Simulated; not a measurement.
Values are calculated unless marked as measured or tabulated.
Fractional charge and spin in the 6p shell of fermium: the spin-up occupation runs from 2 to 3 and the spin-down occupation from 2 to 3; the fullest corner is Fm3+, [Hg] 5f(up 5.5, down 5.5) 6p(up 3, down 3). Code: a radial shooting solver on a logarithmic mesh with Libxc functionals. Model: scalar-relativistic Kohn-Sham, PBEsol, spin-polarised, spherical densities, finite nucleus; Fermi nuclear charge, rms radius of each element as measured or else 0.836 A^(1/3) + 0.57 fm. Energy (eV) minus the two flat planes that join the four corners (they meet along the diagonal where the two added fractions sum to one electron); zero is where a piecewise linear energy would lie.

down \ up       2    2.25     2.5    2.75       3
2           0.000  -1.279  -1.701  -1.273   0.000
2.25       -1.279  -1.650  -1.173   0.147  -1.227
2.5        -1.701  -1.173   0.196  -1.132  -1.632
2.75       -1.273   0.147  -1.132  -1.585  -1.220
3           0.000  -1.227  -1.632  -1.220   0.000

Corners above the fullest one (they belong to Fm4+ and the next ion): (up 3, down 2) 59.575 eV, (up 2, down 3) 59.575 eV, (up 2, down 2) 133.27 eV. With half an added electron in each spin the energy lies 0.196 eV from the planes, and with half an added electron in spin up alone -1.701 eV. The planes are only a guide here: the flat-plane condition holds for ground states with one frontier orbital, while this shell lies below other occupied shells, so the corners above the fullest one are inner-hole states and not the ground states of those ions.

Timing: 15 timed runs behind this needed 0.44 to 0.45 s of wall time each (median 0.44 s), on one thread (processor not recorded).
